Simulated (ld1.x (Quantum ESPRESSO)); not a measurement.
**An odd input for ld1.x (Quantum ESPRESSO) 7.5 (neptunium (Np))**

Command:

```bash
ld1.x < Np.in > Np.out
```

Input:

```
&input
   title='Np', zed=93., rel=1, dft='PZ', iswitch=3, tr2=1e-4,
   config='[Rn] 5f4 6d1 7s1 7p1',
   nld=4, rlderiv=4.45, eminld=-2.0, emaxld=5.0, deld=0.02
 /
 &inputp
   pseudotype=2, tm=.true., lloc=-1, rcloc=4.05,
   nlcc=.false.,
   file_pseudopw='Np.UPF', file_wfcaegen='ae.wfc', file_wfcncgen='nc.wfc', file_beta='beta', file_chi='chi'
 /
4
7S  1  0   1.00   0.00  3.55  3.55  0.0
7P  2  1   1.00   0.00  4.10  4.10  0.0
6D  3  2   1.00   0.00  2.95  2.95  0.0
5F  4  3   4.00   0.00  1.80  1.80  0.0
 &test
   configts(1)='5f4 6d1 7s1 7p1'
 /
```

This is an input that runs to its end, with one change: threshold tr2=1e-4.

Q: How does the run end?

A: The program runs through. The occupied levels of the test differ from the all-electron ones by at most 0.00003 Ry (unchanged input: 0.00000 Ry).

```
     eps = 2.8E-09  iter =  1

     Etot =  -57506.021632 Ry,  -28753.010816 Ha, -782409.283042 eV
     Etotps =   -20.263370 Ry,     -10.131685 Ha,    -275.697188 eV

     Ekin =      47.353259 Ry,      23.676629 Ha,     644.273907 eV
     Encl =     -43.412248 Ry,     -21.706124 Ha,    -590.653723 eV
     Ehrt =      19.077360 Ry,       9.538680 Ha,     259.560711 eV
     Ecxc =      -4.348935 Ry,      -2.174468 Ha,     -59.170277 eV
     Epseu=     -38.932806 Ry,     -19.466403 Ha,    -529.707805 eV

     ---------------------- End of pseudopotential test ----------------------
```

Of two timed runs behind this, the shorter needed 0.59 s of wall time and the longer 3.9 s, on one thread (processor not recorded).
